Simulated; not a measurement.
All-electron atom: Es I in [Xe] 4f14 5d10 5f11 6s1.5 6p6 7s2 7p0.5 (fractional occupations, a model configuration). Method: scalar-relativistic Kohn-Sham, PBE, spin-polarised, spherical densities, point nucleus; open shells are filled with parallel spins first (spin-orbit coupling, left out, can overturn this in heavy ions); computed with a radial shooting solver on a logarithmic mesh with Libxc functionals.

Normalised radial functions P(r) = r R(r), r in bohr:

```
   r/bohr * 5f up, o 5f down, + 7p up (the largest magnitude, 0.928, reaches the edge; | marks zero, & curves that meet)
 0.002706                             &
  0.00448                             &
 0.007415                             &
  0.01218                             &+
  0.02016                             &+
  0.03337                             &+
  0.05523                             + &
  0.09143                           + |     &
   0.1501                             +            &
   0.2485                             | +           &
   0.4114                         & + |
    0.681  &                        + |
    1.118   &                         |    +
    1.851                &            |+
    3.064                    +    &   |
    5.072                +           &|
    8.329                      +      &
    13.79                           + &
```

5f up: eigenvalue -8.785 eV, 1 radial node at r = 0.377 bohr, <r> = 1.13 bohr, 90 % of the charge inside 1.81 bohr. 5f down: eigenvalue -6.776 eV, 1 radial node at r = 0.377 bohr, <r> = 1.15 bohr, 90 % of the charge inside 1.86 bohr. 7p up: eigenvalue -1.560 eV, 5 radial nodes at r = 0.0539, 0.153, 0.346, 0.760, 1.97 bohr, <r> = 5.74 bohr, 90 % of the charge inside 8.72 bohr.

The calculation behind this needed 0.46 s of wall time on one thread (processor not recorded).
